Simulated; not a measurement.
The numbers below are computed, except where a source is named.
Spin polarisation of the 7s1 shell in Rg. Start: [Rn] 5f14 6d10 7s(up 0.5, down 0.5); electrons of 7s are moved from spin down to spin up, other shells keep equal spins. Level of theory: non-relativistic Kohn-Sham, r2SCAN, spin-polarised, spherical densities, point nucleus; meta-GGA in the generalised Kohn-Sham scheme (a radial shooting solver on a logarithmic mesh with Libxc functionals).

| moment (Bohr magnetons) | E - E(0) (eV) | e(7s up) (eV) | e(7s down) (eV) | 6d down minus up (eV) |
|---|---|---|---|---|
| 0 | 0.000 | -3.618 | -3.618 | 0.000 |
| 0.25 | -0.021 | -3.767 | -3.445 | 0.044 |
| 0.5 | -0.080 | -3.903 | -3.277 | 0.089 |
| 0.75 | -0.177 | -4.042 | -3.104 | 0.135 |
| 1 | -0.316 | -4.178 | -2.893 | 0.182 |

At moment 1 the spin-polarisation energy is -0.316 eV and the 7s exchange splitting 1.286 eV, that is 1.286 eV per Bohr magneton; E = -I m^2/4 would give I = 1.262 eV.

Cost: 5 timed runs behind this needed 0.29 to 0.44 s of wall time each (median 0.32 s), on one thread (processor not recorded).
